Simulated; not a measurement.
Polarisabilities and homonuclear dispersion coefficients (atomic units). All-electron calculation, scalar-relativistic Kohn-Sham, LB94 model potential, spin-polarised, spherical densities, finite nucleus; open shells are filled with parallel spins first (spin-orbit coupling, left out, can overturn this in heavy ions); Fermi nuclear charge, rms radius of each element as measured or else 0.836 A^(1/3) + 0.57 fm. Program: a radial shooting solver on a logarithmic mesh with Libxc functionals. Response by self-consistent Sternheimer equations with the Hartree and adiabatic LDA kernel, the relativistic mass of each level held fixed and spin-orbit coupling left out. For heavy and open-shell atoms this level of theory can miss by tens of per cent. "Uncoupled" leaves out the induced potential. Quadrupole and octupole values are given only where no p, d or f shell is open.

Ho: configuration [Xe] 4f11 6s2; alpha1 (bohr^3) 109.3; alpha1, uncoupled 194.7; C6 1404; recommended alpha1 165 +/- 10
Ho+: configuration [Xe] 4f11 6s1; alpha1 (bohr^3) 49.66; alpha1, uncoupled 73.75; C6 370.8
Ho2+: configuration [Xe] 4f11; alpha1 (bohr^3) 7.542; alpha1, uncoupled 17.03; C6 40.34
Ho3+: configuration [Xe] 4f10; alpha1 (bohr^3) 5.014; alpha1, uncoupled 9.560; C6 26.58
Ho4+: configuration [Xe] 4f9; alpha1 (bohr^3) 3.874; alpha1, uncoupled 6.908; C6 19.00
Ho5+: configuration [Kr] 4d10 4f9 5s2 5p5; alpha1 (bohr^3) 3.201; alpha1, uncoupled 5.627; C6 13.98
Ho6+: configuration [Kr] 4d10 4f9 5s2 5p4; alpha1 (bohr^3) 2.674; alpha1, uncoupled 4.639; C6 10.38

Recommended values: Schwerdtfeger and Nagle, table of static dipole polarisabilities (2023 update), measured or computed.

Run times: 7 timed runs behind this took 1.7 to 5.8 s of wall time each (median 1.8 s), on one thread (processor not recorded).
